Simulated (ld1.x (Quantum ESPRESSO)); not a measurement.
**Scattering properties, ultrasoft potential for carbon**

| Quantity | Value |
| --- | --- |
| Element | carbon (C) |
| Generator | ld1.x (Quantum ESPRESSO) 7.5 |
| Type | ultrasoft |
| Functional | PBEsol |
| Relativity | scalar-relativistic |
| Frozen core | none |
| Valence charge | 6 |
| Reference configuration | 1s2 2s1.5 2p2.5 |
| Partial waves | 1s (bound): rcut 0.40, rcutus 0.50 bohr; 2s (bound): rcut 0.40, rcutus 0.50 bohr; 2p (bound): rcut 1.85, rcutus 2.60 bohr; 2p channel at -0.05 Ry: rcut 1.85, rcutus 2.60 bohr |
| Local potential | all-electron potential smoothed inside 0.60 bohr (lloc = -2) |
| Core correction | none |
| Augmentation charge | built from norm-conserving waves at rcut, not smoothed further |

The phase is arctan(r·u′/u) with u = r·R(r), unwrapped; energies in Ry, scanned from -22 to 5 Ry. A pole is an energy at which the radial function vanishes at the test radius. The pseudo phase is shifted by a multiple of π to meet the all-electron one at the reference energy, and phase errors are pseudo minus all-electron; the curves can meet again beyond the range given. Levels narrower than the energy grid can be missing from the lists of poles.

Q: For each channel, where are the poles, and over which energies does the pseudopotential scatter like the atom?

A:

```
channel  radius (bohr)  reference energy (Ry)  poles, all-electron      poles, pseudo  unbroken range about the reference energy with phases within 0.05 rad  phase error 1 Ry above the reference energy (rad)
      s           2.86                  -1.02          -0.81, 3.70        -0.43, 4.38                                       not even at the reference energy                                             +0.139
      p           2.86                  -0.40          -0.12, 3.67  -0.21, 1.98, 4.84                                       not even at the reference energy                                             -0.040
```

A Bessel basis up to 400 Ry misses an occupied level by 4.11 Ry, so cutoffs and ghosts were not judged. The potential misses its own reference levels by up to 3.4 eV, so it is not fit for use.

Phases in the p channel:

```csv
E (Ry),all-electron,pseudo
-22.00,1.496,1.496
-21.40,1.495,1.495
-20.80,1.494,1.494
-20.20,1.493,1.493
-19.60,1.492,1.492
-19.00,1.490,1.490
-18.40,1.489,1.489
-17.80,1.488,1.488
-17.20,1.486,1.486
-16.60,1.485,1.485
-16.00,1.483,1.483
-15.40,1.481,1.481
-14.80,1.480,1.480
-14.20,1.478,1.478
-13.60,1.476,1.476
-13.00,1.473,1.473
-12.40,1.471,1.471
-11.80,1.468,1.468
-11.20,1.466,1.466
-10.60,1.463,1.463
-10.00,1.459,1.459
-9.40,1.456,1.456
-8.80,1.452,1.452
-8.20,1.448,1.447
-7.60,1.443,1.442
-7.00,1.437,1.437
-6.40,1.431,1.431
-5.80,1.423,1.423
-5.20,1.415,1.414
-4.60,1.404,1.404
-4.00,1.392,1.391
-3.40,1.375,1.374
-2.80,1.353,1.351
-2.20,1.320,1.318
-1.60,1.263,1.257
-1.00,1.109,1.082
-0.40,-0.994,-1.267
0.20,-1.756,-1.792
0.80,-2.021,-2.079
1.40,-2.876,-3.398
2.00,-4.226,-4.738
2.60,-4.537,-7.245
3.20,-4.655,-7.658
3.80,-4.727,-7.765
4.40,-4.788,-7.823
5.00,-4.861,-7.864
```

The calculation behind this took 4.9 s of wall time on one thread (processor not recorded).
